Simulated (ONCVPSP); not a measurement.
Configuration tests for Am (ONCV)

```
Element                 : americium
Generator               : ONCVPSP 4.0.1
Type                    : optimised norm-conserving Vanderbilt (ONCV)
Functional              : PBE
Relativity              : scalar-relativistic
Frozen core             : [Xe] 4f14 5d10
Valence charge          : 17
Reference configuration : 5f7 6s2 6p6 7s2
Partial waves           : 6s+7s: rc 2.70 bohr, ncon 3, nbas 6, qcut 4.2 1/bohr, 2 projectors; 6p: rc 2.80 bohr, ncon 4, nbas 8, qcut 5.3 1/bohr, 2 projectors, debl 0.7 Ha; d scattering state at 0.07 Ha: rc 2.10 bohr, ncon 4, nbas 7, qcut 4.6 1/bohr, 2 projectors, debl 1.4 Ha; 5f: rc 1.55 bohr, ncon 3, nbas 8, qcut 12.7 1/bohr, 1 projector
Local potential         : polynomial inside 1.55 bohr (lpopt 5, dvloc0 1 Ha)
Core correction         : Teter function fitted to the true core (icmod 2), fcfact 0.3
```

In the p channel the program set the typed energies aside and used -0.840, 0.250 Ha. In the d channel the program set the typed energies aside and used 0.050, 1.450 Ha.

Energies are relative to the spin-unpolarised reference configuration 5f7 6s2 6p6 7s2; without spin polarisation the order of configurations can differ from experiment. Not all tests gave a result: 1 of 4 tests not solved or not reliable.

```tsv
valence configuration	charge	ΔE all-electron (eV)	error AE − PS (meV)
5f7 6s2 6p6 7s1	+1	6.393	-4.2
5f7 6s2 6p6 7s0	+2	18.268	-11
5f7 6s2 6p5 7s2	+1	27.477	-72
```

Levels in the configuration 5f7 6s2 6p6 7s0:

```csv
level,all-electron (eV),pseudo (eV)
5f,-16.054,-16.074
6s,-64.493,-64.482
6p,-36.476,-36.450
```

Note: no bound ghost flagged; GHOST(+) flagged for s at 23.9 eV.

The ONCVPSP run behind this needed 5.6 s of wall time on one thread (processor not recorded).
